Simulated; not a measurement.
Mg II, 11 electrons, occupied as [Ne] 3s1. Calculated with a radial shooting solver on a logarithmic mesh with Libxc functionals: scalar-relativistic Kohn-Sham, RPBE, spin-polarised, spherical densities, finite nucleus; open shells are filled with parallel spins first; Fermi nuclear charge, rms radius 3.057 fm.

Radial electron density D(r) = 4 pi r^2 rho(r):

r (bohr)  D(r) (e/bohr)  spin D(r)
0.005388         0.3597   0.000702
0.006905         0.5685    0.00111
0.00892          0.9020    0.00176
0.01143           1.392    0.00271
0.01476           2.140    0.00415
0.01892           3.174    0.00612
0.02444           4.632    0.00886
0.03132           6.441     0.0121
0.04046           8.629     0.0158
0.05184           10.80     0.0188
0.06697           12.60     0.0200
0.08582           13.35     0.0176
0.1109            12.64     0.0107
0.1421            10.71    0.00188
0.1835            8.455   -0.00278
0.2352            7.408    0.00591
0.3038            8.242     0.0321
0.3893            10.08     0.0614
0.5028            11.09     0.0678
0.6444            9.860     0.0372
0.8323            6.743   0.000651
1.075             3.459     0.0292
1.378             1.437      0.151
1.78             0.6412      0.320
2.281            0.4800      0.427
2.946            0.3636      0.359
3.775            0.1842      0.184
4.877           0.05544     0.0554
6.249          0.009289    0.00929
8.073         0.0006057   0.000606

D(r) has 2 maxima, at r = 0.0872, 0.499 bohr, and minima at 0.239 bohr, inside which lie 2.20 electrons.

Timing: the run behind this took 0.17 s of wall time on one thread (processor not recorded).
